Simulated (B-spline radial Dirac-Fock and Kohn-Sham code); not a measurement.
# Auger decay of the 2p3/2 hole in Sg⁷⁺

System: the Sg⁷⁺ ion, configuration [Rn] 5f13 (tabulated as the ground configuration, which this calculation does not bear out).

The run's input, task.json:

```json
{"items": [{
  "Z": 106,
  "q": 7,
  "cfg": [[1, 0, 2], [2, 0, 2], [2, 1, 6], [3, 0, 2], [3, 1, 6], [3, 2, 10], [4, 0, 2], [4, 1, 6], [4, 2, 10], [4, 3, 14], [5, 0, 2], [5, 1, 6], [5, 2, 10], [5, 3, 13], [6, 0, 2], [6, 1, 6]],
  "A": 269,
  "rrms": 5.9666,
  "do": ["binding", "quiet", "decay"],
  "holes": ["K", "L1", "L2", "L3", "M1", "M2", "M3", "M4", "M5", "N1", "N2", "N3", "N4", "N5", "N6", "N7"]
}]}
```

Run with: `python xray_run.py task.json out`

These are calculated numbers from a radial B-spline solver; the model is independent-particle radiative and Coulomb Auger rates from relativistic LDA hole-state orbitals, with Dirac-Fock energies. Kinetic energies are configuration averages from the vacuum level; the two-hole energies are estimated from single-hole states.

| transition | kinetic energy (eV) | width (meV) | share (%) |
| --- | --- | --- | --- |
| L3-M1M3 | 8624.8 | 180 | 3.3 |
| L3-M2M3 | 9085.0 | 309 | 5.7 |
| L3-M3M3 | 10985.3 | 308 | 5.7 |
| L3-M3M4 | 11700.9 | 354 | 6.5 |
| L3-M3M5 | 12051.5 | 411 | 7.5 |
| L3-M4M5 | 12753.9 | 898 | 16.5 |
| L3-M5M5 | 13101.2 | 541 | 9.9 |
| L3-M4N5 | 16867.5 | 156 | 2.9 |
| L3-M5N4 | 17116.8 | 188 | 3.5 |
| L3-M5N5 | 17211.2 | 217 | 4.0 |

The listed channels hold 65 % of the non-radiative rate. Summed by principal shells, of 5.44 eV in all: LMM 60.2 %, LMN 28.1 %, LMO 6.5 %, LNN 3.0 %, LNO 1.4 %, LMP 0.5 %.
